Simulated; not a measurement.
Program: an electronic-structure code.

Basis-set series for `C[N]=[Nb]([OH])([OH])[OH]`. Charge 0, multiplicity 1. Nb: def2 effective core potential. Geometry: relaxed with PBE0-D4/def2-TZVP. It is one conformer, not always the lowest.

```json
{"functional": "PBE0-D4", "basis": "def2-SVP", "functions": "131", "energy (Eh)": "-378.70391", "HOMO (eV)": "-7.32", "LUMO (eV)": "0.00"}
{"functional": "PBE0-D4", "basis": "def2-TZVPP", "functions": "295", "energy (Eh)": "-379.10904", "HOMO (eV)": "-7.39", "LUMO (eV)": "-0.18"}
{"functional": "ωB97M-V", "basis": "def2-SVP", "functions": "131", "energy (Eh)": "-378.84744", "HOMO (eV)": "-9.59", "LUMO (eV)": "1.09"}
{"functional": "ωB97M-V", "basis": "def2-TZVPP", "functions": "295", "energy (Eh)": "-379.26377", "HOMO (eV)": "-9.66", "LUMO (eV)": "0.85"}
```

Question: Give the rows for def2-QZVPP. (Estimate.)

Answer: The calculation gave: 
```csv
functional,basis,functions,energy (Eh),HOMO (eV),LUMO (eV)
PBE0-D4,def2-QZVPP,546,-379.13084,-7.41,-0.37
ωB97M-V,def2-QZVPP,546,-379.28490,-9.69,0.45
```

Positive LUMOs are unbound and depend on the basis.

Wall-clock times of runs on this molecule (12 atoms): PBE0-D4/def2-SVP single point, 0.8 s; B97M-V/def2-TZVPP single point, 5.5 s; wB97M-V/def2-TZVPP single point, 8 s; PBE0-D4/def2-TZVP vibrational analysis, 2.2 min. They ran on 4 threads of Intel Xeon 6975P-C. The hosts were shared, and the program was a development build.
